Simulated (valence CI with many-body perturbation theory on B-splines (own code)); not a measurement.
**Energy levels of Es⁶⁸⁺**

Method: configuration interaction combined with many-body perturbation theory (CI+MBPT): three valence electrons over a frozen Dirac-Fock core [Ar] 3d10, a basis of 9 s, 9 p, 8 d, 6 f, 3 g, 1 h functions for each j, with the one-electron correlation potential Σ1, the two-electron term Σ2, the three-electron term Σ3, Breit, model QED; selected CI, second order for the rest, scaled by the run's own slope (own B-spline code, finite nucleus).

The last digits are not significant, and no measured levels were compared; by estimate large intervals hold to a few tenths of a per cent, small ones and those within an open d or f shell to about a per cent.

Levels 1 to 36 of 36, with energies above the lowest level, (4s^2 4p1/2) J=1/2. "Leading %" is the weight of the configuration and term that name the level; weights of strongly mixed levels are sums over their largest components and can fall short, so below about 35 % the name and the second component can differ from the true leading terms, or belong to a minority configuration. In the jj column 3d3/2^4 stands for four electrons in 3d with j = 3/2. Lifetimes count E1, E2, E3, M1 and M2 decay at the calculated energies, and are blank where another channel may lead or the interval is too uncertain; long ones can be off by a factor of two.

| No. | Configuration | Term | J | E (× 10³ cm⁻¹) | Leading % | Lifetime | g | Second component | Leading jj |
| --- | --- | --- | --- | --- | --- | --- | --- | --- | --- |
| 1 | 4s²4p | ²P° | 1/2 | 0.00 | 100 |  | 0.650 |  | 4s^2 4p1/2 (100 %) |
| 2 | 4s4p² | ⁴P | 1/2 | 1369.7 | 49 | 11.2 ps | 2.053 | 32 % 4s4p² ²S | 4s 4p1/2^2 (100 %) |
| 3 | 4s²4p | ²P° | 3/2 | 3818.3 | 99 | 724 ps | 1.323 |  | 4s^2 4p3/2 (99 %) |
| 4 | 4s4p² | ⁴P | 3/2 | 5010.4 | 88 | 11.8 ps | 1.623 | 9 % 4s4p² ²D | 4s 4p1/2 4p3/2 (100 %) |
| 5 | 4s4p² | ²D | 5/2 | 5119.2 | 64 | 26.1 ps | 1.330 | 36 % 4s4p² ⁴P | 4s 4p1/2 4p3/2 (99 %) |
| 6 | 4s4p² | ²D | 3/2 | 5258.7 | 56 | 193 fs | 1.009 | 37 % 4s4p² ²P | 4s 4p1/2 4p3/2 (95 %) |
| 7 | 4s4p² | ²P | 1/2 | 5280.6 | 68 | 110 fs | 1.293 | 31 % 4s4p² ⁴P | 4s 4p1/2 4p3/2 (100 %) |
| 8 | 4s²4d | ²D | 3/2 | 5881.8 | 95 | 81.2 fs | 0.800 |  | 4s^2 4d3/2 (95 %) |
| 9 | 4s²4d | ²D | 5/2 | 6615.9 | 99 | 820 fs | 1.193 |  | 4s^2 4d5/2 (99 %) |
| 10 | 4p³ | ²P° | 3/2 | 6619.6 | 46 | 271 fs | 1.310 | 26 % 4p³ ²D° | 4p1/2^2 4p3/2 (94 %) |
| 11 | 4s4p4d | ⁴F° | 3/2 | 6969.0 | 76 | 2.53 ps | 0.512 | 18 % 4s4p4d ²D° | 4s 4p1/2 4d3/2 (98 %) |
| 12 | 4s4p4d | ⁴F° | 5/2 | 7073.3 | 40 | 10.1 ps | 1.015 | 34 % 4s4p4d ²F° | 4s 4p1/2 4d3/2 (99 %) |
| 13 | 4s4p4d | ⁴D° | 1/2 | 7232.0 | 54 | 87.1 fs | 0.420 | 40 % 4s4p4d ²P° | 4s 4p1/2 4d3/2 (100 %) |
| 14 | 4s4p4d | ²P° | 3/2 | 7263.7 | 31 | 72.4 fs | 1.245 | 29 % 4s4p4d ⁴D° | 4s 4p1/2 4d3/2 (96 %) |
| 15 | 4s4p4d | ⁴P° | 5/2 | 7823.0 | 39 | 846 fs | 1.357 | 31 % 4s4p4d ⁴D° | 4s 4p1/2 4d5/2 (100 %) |
| 16 | 4s4p4d | ²F° | 7/2 | 7907.2 | 39 | 1.00e+03 fs | 1.232 | 38 % 4s4p4d ⁴F° | 4s 4p1/2 4d5/2 (98 %) |
| 17 | 4s4p4d | ²F° | 5/2 | 7978.7 | 51 | 903 fs | 1.032 | 23 % 4s4p4d ²D° | 4s 4p1/2 4d5/2 (99 %) |
| 18 | 4s4p4d | ²P° | 3/2 | 7997.8 | 39 | 561 fs | 1.115 | 33 % 4s4p4d ²D° | 4s 4p1/2 4d5/2 (97 %) |
| 19 | 4p²4d | ²D | 3/2 | 8538.2 | 43 | 3.19 ps | 0.782 | 33 % 4p²4d ⁴F | 4p1/2^2 4d3/2 (99 %) |
| 20 | 4s²4f | ²F° | 5/2 | 8705.2 | 99 | 1.29 ps | 0.848 |  | 4s^2 4f5/2 (99 %) |
| 21 | 4s4p² | ⁴P | 5/2 | 8887.1 | 64 | 435 fs | 1.444 | 36 % 4s4p² ²D | 4s 4p3/2^2 (99 %) |
| 22 | 4s²4f | ²F° | 7/2 | 8947.2 | 98 | 1.93 ps | 1.136 |  | 4s^2 4f7/2 (98 %) |
| 23 | 4s4p² | ²S | 1/2 | 9093.3 | 67 | 154 fs | 1.954 | 20 % 4s4p² ⁴P | 4s 4p3/2^2 (100 %) |
| 24 | 4s4p² | ²P | 3/2 | 9130.2 | 58 | 74.9 fs | 1.191 | 31 % 4s4p² ²D | 4s 4p3/2^2 (99 %) |
| 25 | 4p²4d | ²D | 5/2 | 9375.1 | 35 | 866 fs | 1.188 | 18 % 4p²4d ⁴D | 4p1/2^2 4d5/2 (97 %) |
| 26 | 4s4p4f | ⁴G | 5/2 | 9901.1 | 66 | 1.07 ps | 0.702 | 12 % 4s4p4f ⁴F | 4s 4p1/2 4f5/2 (99 %) |
| 27 | 4s4p4f | ⁴G | 7/2 | 9988.8 | 39 | 1.19 ps | 0.994 | 27 % 4s4p4f ²G | 4s 4p1/2 4f5/2 (98 %) |
| 28 | 4s4p4f | ²D | 5/2 | 10045 | 29 | 1.14 ps | 1.060 | 24 % 4s4p4f ²F | 4s 4p1/2 4f5/2 (98 %) |
| 29 | 4s4p4f | ⁴F | 3/2 | 10050 | 48 | 936 fs | 0.647 | 40 % 4s4p4f ²D | 4s 4p1/2 4f5/2 (99 %) |
| 30 | 4s4p4f | ⁴D | 7/2 | 10162 | 38 | 2.08 ps | 1.220 | 27 % 4s4p4f ⁴F | 4s 4p1/2 4f7/2 (99 %) |
| 31 | 4s4p4f | ²G | 9/2 | 10252 | 40 | 2.26 ps | 1.180 | 33 % 4s4p4f ⁴G | 4s 4p1/2 4f7/2 (100 %) |
| 32 | 4s4p4f | ²G | 7/2 | 10282 | 44 | 1.91 ps | 1.053 | 26 % 4s4p4f ²F | 4s 4p1/2 4f7/2 (99 %) |
| 33 | 4s4p4f | ²D | 5/2 | 10300 | 42 | 1.48 ps | 1.063 | 30 % 4s4p4f ²F | 4s 4p1/2 4f7/2 (96 %) |
| 34 | 4p³ | ⁴S° | 3/2 | 10385 | 54 | 83.0 fs | 1.446 | 44 % 4p³ ²D° | 4p1/2 4p3/2^2 (98 %) |
| 35 | 4p³ | ²D° | 5/2 | 10400 | 92 | 122 fs | 1.181 |  | 4p1/2 4p3/2^2 (92 %) |
| 36 | 4p³ | ²P° | 1/2 | 10499 | 94 | 104 fs | 0.655 | 5 % 4s4p4d ²P° | 4p1/2 4p3/2^2 (94 %) |

The ionisation energy to 4s² ¹S0 of the next ion comes out as 5354 eV (NIST: 5350 ± 50 eV (theoretical)). All 36 levels together are meant to be complete up to 10662 × 10³ cm⁻¹.

The calculation behind this took 29 s of wall time on one thread of Arm Neoverse V2. The host was shared, so the time is rough.
